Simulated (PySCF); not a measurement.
Input for PySCF:
```python
from pyscf import gto, scf, mp

mol = gto.M(
    atom='''
C     1.52061639    0.69110205   -0.00537013
C     0.01160357    0.83116525    0.00317706
S    -0.76180616   -0.83788851    0.00077464
H    -2.02039087   -0.40414507    0.00913826
H    -0.33041049    1.34965505    0.89884698
H    -0.33986788    1.35660473   -0.88474809
H     1.98452811    1.67524859   -0.00399531
H     1.85553895    0.14418625    0.87317856
H     1.84618103    0.15106283   -0.89165625
''',
    basis='cc-pvdz',
    verbose=4,
)

mf = scf.RHF(mol)
mf.kernel()

pt = mp.MP2(mf, frozen=7)
pt.kernel()
print('E(MP2) = %.10f' % pt.e_tot)
```

### Question
Predict the MP2 correlation energy from PySCF with MP2/cc-pVDZ.

### Answer
-0.4291 Eh

### Question
What total energy does MP2/cc-pVDZ give?

### Answer
-477.1923 Eh

### Question
What SCF-reference dipole moment does MP2/cc-pVDZ give?

### Answer
1.76 D

### Question
Give the nuclear repulsion energy at the level MP2/cc-pVDZ.

### Answer
107.4567 Eh

### Question
Estimate the SCF-reference Mulliken (on the basis functions themselves) charges in atom order that MP2/cc-pVDZ returns for this input.

### Answer
C1 -0.04, C2 -0.17, S3 -0.12, H4 0.07, H5 0.07, H6 0.07, H7 0.04, H8 0.05, H9 0.05
